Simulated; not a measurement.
Species: Bk. Configuration: [Rn] 5f9 7s2.

Method: scalar-relativistic Kohn-Sham, MS2 meta-GGA, spin-polarised, spherical densities, finite nucleus; open shells are filled with parallel spins first (spin-orbit coupling, left out, can overturn this in heavy ions); meta-GGA in the generalised Kohn-Sham scheme; Fermi nuclear charge, rms radius 5.82 fm (estimated from 0.836 A^(1/3) + 0.57 fm); computed with a radial shooting solver on a logarithmic mesh with Libxc functionals.

Energy parts (eV):
| part | energy |
|---|---|
| total | -872063.31 |
| kinetic | 1048860.50 |
| electron-nucleus | -2229073.78 |
| Hartree | 322243.31 |
| exchange-correlation | -14093.34 |

Orbitals (lengths in bohr, moments of r in powers of bohr; r(max) is where P^2 peaks):
orbital	occ.	eigenvalue (eV)	<1/r>	r(max)
1s up	1	-132133.2	135.3	0.007354
1s down	1	-132133.2	135.3	0.007354
2s up	1	-25234.16	31.95	0.04441
2s down	1	-25234.14	31.95	0.04441
2p up	3	-20552.29	25.86	0.03857
2p down	3	-20552.27	25.86	0.03857
3s up	1	-6483.806	11.72	0.1261
3s down	1	-6483.376	11.72	0.1261
3p up	3	-5198.132	10.02	0.1302
3p down	3	-5197.610	10.02	0.1302
3d up	5	-4170.752	9.234	0.1069
3d down	5	-4170.291	9.234	0.1069
4s up	1	-1705.751	5.125	0.2802
4s down	1	-1705.445	5.125	0.2802
4p up	3	-1286.043	4.451	0.3018
4p down	3	-1285.777	4.450	0.3019
4d up	5	-893.9164	4.017	0.3045
4d down	5	-893.5454	4.017	0.3045
4f up	7	-490.8876	3.676	0.2621
4f down	7	-490.2477	3.677	0.2621
5s up	1	-386.3429	2.342	0.5747
5s down	1	-384.5086	2.347	0.5742
5p up	3	-254.3273	2.006	0.6413
5p down	3	-251.9823	2.012	0.6402
5d up	5	-122.9693	1.681	0.7178
5d down	5	-120.1196	1.686	0.7158
5f up	7	-4.7227	1.102	0.8983
5f down	2	-1.9517	1.073	0.8990
6s up	1	-55.2354	0.9948	1.212
6s down	1	-52.6366	0.9860	1.216
6p up	3	-24.6196	0.7691	1.467
6p down	3	-22.7227	0.7553	1.480
7s up	1	-4.0793	0.3168	3.305
7s down	1	-3.8600	0.3054	3.417

The highest occupied level is 5f down at -1.952 eV. Summed over all electrons, <r^2> = 92.74 bohr^2, which gives a Langevin (diamagnetic) susceptibility term of -73.5 x 10^-6 cm^3/mol. The spin density at the nucleus is 14.88 e/bohr^3 (1s 0.09, 2s -2.53, 3s -23.64, 4s 21.20, 5s -53.98, 6s 53.41, 7s 20.33). The density falls to 0.001 e/bohr^3 at r = 5.13 bohr. Spin moment in Bohr magnetons: 5.

The calculation behind this took 0.44 s on one thread (processor not recorded).
